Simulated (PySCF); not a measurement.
Telling isomers of C$_{5}$H$_{8}$N$_{2}$ apart by NMR

[PySCF 2.14: σ from GIAO-PBE0/pcSseg-1; structure optimised with GFN2-xTB; non-relativistic; no solvent model; one conformer; averaged over atoms made equivalent by symmetry, fast rotation or ring inversion]

References, each an isolated molecule treated in the same way: $^{1}$H (31.72 ppm) and $^{13}$C (186.93 ppm) against TMS. Where no couplings were computed, multiplicities follow the n + 1 count of equivalent neighbours, and m marks all less simple cases (inequivalent or close neighbours, rings, F or P nearby). Shifts are as computed. Against solution values, carbons near 30 ppm lie about +3 ppm off and those near 130 ppm about +5 ppm. Of 1211 compounds with measured shifts, 218 miss one by over three times the rms of a fit or turn the order of signals round; such compounds aren't used in these exercises.

(1) Tabulate the signals of `C=C/C(C)=N/N=C`, `C=C/C=N/N=C/C` and their relative energies.

(2) What is the quickest way to tell C=C/C(C)=N/N=C from C=C/C=N/N=C/C?

Results:

(1) 
```tsv
SMILES	carbon types	δC	δH	E rel. (kcal/mol)
C=C/C(C)=N/N=C	1×C 1×CH 2×CH2 1×CH3	147.2, 131.9, 121.0, 113.6, 11.6	6.70 (m, 1H), 6.14 (m, 1H), 6.07 (m, 1H), 5.58 (m, 1H), 5.52 (m, 1H), 1.81 (s, 3H)	2.3
C=C/C=N/N=C/C	3×CH 1×CH2 1×CH3	145.8, 131.9, 125.7, 123.5, 24.1	6.77 (m, 1H), 6.72 (m, 1H), 6.40 (q, 1H), 5.71 (m, 1H), 5.65 (m, 1H), 2.08 (d, 3H)	0.0
```

Energies are electronic energies at PBE0/pcSseg-1 on these geometries, without zero-point or thermal terms, each for the one conformer computed, which needn't be the lowest.

(2) Both give the same number of carbon signals, but DEPT or the intensities differ. The first has a C=N carbon (C) at 131.9 ppm, the second a C=N carbon (CH) at 123.5 ppm. Their most deshielded carbons lie at 147.2 and 145.8 ppm.

Of two timed runs behind this (PBE0/pcSseg-1 NMR shielding; inputs of 15 atoms), the shorter took 17 s of wall time and the longer 18 s, on one thread of Intel Xeon Platinum 8488C (where recorded). Some hosts were shared, so the times are rough.
